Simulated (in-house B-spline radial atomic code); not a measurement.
Whole-atom quantities along the 83-electron series, configuration 1s2 2s2 2p6 3s2 3p6 3d10 4s2 4p6 4d10 4f14 5s2 5p6 5d10 6s2 6p1/2(2) 6p3/2(1). Breit and QED terms are first order and not part of the total energy; the density at the nucleus is averaged over the nuclear charge. Computed with a radial B-spline atomic code at the basis-set limit: Dirac-Hartree-Fock, jj configuration that fills j = l - 1/2 first, finite nuclei.

```json
{"ion": "Bi", "Z": "83", "E/Z² (Eh)": "-3.1305", "Σ<r²> (bohr²)": "74.39", "n(0)/Z³ (bohr⁻³)": "4.6677", "Lamb diamagnetic shielding (ppm)": "11689.9", "repulsion over attraction": "0.14473", "Breit energy (eV)": "687.43", "self-energy (eV)": "599.37", "vacuum polarisation (eV)": "-123.2"}
{"ion": "Po+", "Z": "84", "E/Z² (Eh)": "-3.1506", "Σ<r²> (bohr²)": "61.79", "n(0)/Z³ (bohr⁻³)": "4.8659", "Lamb diamagnetic shielding (ppm)": "11921.5", "repulsion over attraction": "0.14367", "Breit energy (eV)": "717.41", "self-energy (eV)": "629.32", "vacuum polarisation (eV)": "-131.29"}
{"ion": "At2+", "Z": "85", "E/Z² (Eh)": "-3.1708", "Σ<r²> (bohr²)": "53.874", "n(0)/Z³ (bohr⁻³)": "5.1029", "Lamb diamagnetic shielding (ppm)": "12155.5", "repulsion over attraction": "0.14253", "Breit energy (eV)": "748.41", "self-energy (eV)": "660.58", "vacuum polarisation (eV)": "-139.94"}
{"ion": "Rn3+", "Z": "86", "E/Z² (Eh)": "-3.1909", "Σ<r²> (bohr²)": "48.105", "n(0)/Z³ (bohr⁻³)": "5.2744", "Lamb diamagnetic shielding (ppm)": "12391.6", "repulsion over attraction": "0.14135", "Breit energy (eV)": "780.4", "self-energy (eV)": "693.19", "vacuum polarisation (eV)": "-148.97"}
{"ion": "Fr4+", "Z": "87", "E/Z² (Eh)": "-3.2111", "Σ<r²> (bohr²)": "43.59", "n(0)/Z³ (bohr⁻³)": "5.5235", "Lamb diamagnetic shielding (ppm)": "12631", "repulsion over attraction": "0.14013", "Breit energy (eV)": "813.48", "self-energy (eV)": "727.25", "vacuum polarisation (eV)": "-158.72"}
{"ion": "Ra5+", "Z": "88", "E/Z² (Eh)": "-3.2312", "Σ<r²> (bohr²)": "39.905", "n(0)/Z³ (bohr⁻³)": "5.7762", "Lamb diamagnetic shielding (ppm)": "12873.4", "repulsion over attraction": "0.13887", "Breit energy (eV)": "847.63", "self-energy (eV)": "762.84", "vacuum polarisation (eV)": "-169.07"}
{"ion": "Ac6+", "Z": "89", "E/Z² (Eh)": "-3.2515", "Σ<r²> (bohr²)": "36.81", "n(0)/Z³ (bohr⁻³)": "6.0866", "Lamb diamagnetic shielding (ppm)": "13119.5", "repulsion over attraction": "0.13759", "Breit energy (eV)": "882.93", "self-energy (eV)": "800.04", "vacuum polarisation (eV)": "-180.18"}
{"ion": "Th7+", "Z": "90", "E/Z² (Eh)": "-3.2717", "Σ<r²> (bohr²)": "34.159", "n(0)/Z³ (bohr⁻³)": "6.3194", "Lamb diamagnetic shielding (ppm)": "13368.1", "repulsion over attraction": "0.1363", "Breit energy (eV)": "919.32", "self-energy (eV)": "838.87", "vacuum polarisation (eV)": "-191.76"}
{"ion": "Pa8+", "Z": "91", "E/Z² (Eh)": "-3.292", "Σ<r²> (bohr²)": "31.851", "n(0)/Z³ (bohr⁻³)": "6.6894", "Lamb diamagnetic shielding (ppm)": "13621.5", "repulsion over attraction": "0.13497", "Breit energy (eV)": "956.96", "self-energy (eV)": "879.5", "vacuum polarisation (eV)": "-204.42"}
{"ion": "U9+", "Z": "92", "E/Z² (Eh)": "-3.3122", "Σ<r²> (bohr²)": "29.819", "n(0)/Z³ (bohr⁻³)": "6.9213", "Lamb diamagnetic shielding (ppm)": "13877.3", "repulsion over attraction": "0.13365", "Breit energy (eV)": "995.71", "self-energy (eV)": "921.94", "vacuum polarisation (eV)": "-217.45"}
```

**Question.** With what power of Z does the column «self-energy (eV)» change over this range?

**Answer.** A fit of the logarithm of its size against log Z from Z = 83 to 92 has slope 4.18. One-loop self-energy scales as Z⁴F(Zα), where F varies slowly.

Timing: 10 timed runs behind this took 1.2 to 1.9 s of wall time each (median 1.5 s), on one thread (processor not recorded).
